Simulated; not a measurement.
The numbers below are computed, except where a source is named.
How relativity changes the ionisation of the astatine ion At2+ ([Hg] 6p3) to At3+ ([Hg] 6p2). Spin-unpolarised spherical Kohn-Sham, BLYP, point nucleus unless stated (finite: rms radius 5.5391 fm), a radial shooting solver on a logarithmic mesh with Libxc functionals. A level marked "c x" has the speed of light scaled by that factor and shares open shells by 2j + 1; other Dirac levels either fill j = l - 1/2 first or share by 2j + 1.

\begin{tabular}{lrrrrr}
level & E(At2+) (hartree) & E(At3+) (hartree) & IE (eV) & HOMO & <r> HOMO (bohr) \\ \hline
non-rel. & -21270.4905 & -21269.4924 & 27.159 & 6p & 2.424 \\
scalar-rel. & -22867.9863 & -22866.9740 & 27.545 & 6p & 2.363 \\
scalar-rel., finite nucleus & -22859.9909 & -22858.9785 & 27.549 & 6p & 2.363 \\
Dirac, 2j+1 shares & -22927.7070 & -22926.6848 & 27.814 & 6p3/2 & 2.439 \\
Dirac, low j first & -22927.8443 & -22926.8884 & 26.011 & 6p3/2 & 2.455 \\
Dirac, 2j+1 shares, finite nucleus & -22919.5939 & -22918.5716 & 27.817 & 6p3/2 & 2.439 \\
Dirac, c x 1.5 & -21919.6317 & -21918.6250 & 27.394 & 6p3/2 & 2.428 \\
Dirac, c x 2 & -21621.8897 & -21620.8870 & 27.283 & 6p3/2 & 2.426 \\
Dirac, c x 10 & -21283.9395 & -21282.9413 & 27.164 & 6p3/2 & 2.424 \\
\end{tabular}

NIST Atomic Spectra Database: 26.58 eV (semi-empirical). The relativistic part of the total energy of At2+ is -1649 hartree (Dirac, 2j+1 shares, finite nucleus), 7.8 % of the non-relativistic value. Spin polarisation and multiplet splitting of open shells are left out at every level.

Beside tabulated values, note that relativity, absent from the non-relativistic runs, is large for the heavy elements, and spin-unpolarised runs miss the spin-polarisation part of the exchange energy of open shells, and scalar-relativistic runs lack spin-orbit coupling.

Run times: 18 timed runs behind this took 0.17 to 0.26 s of wall time each (median 0.24 s), on one thread (processor not recorded).
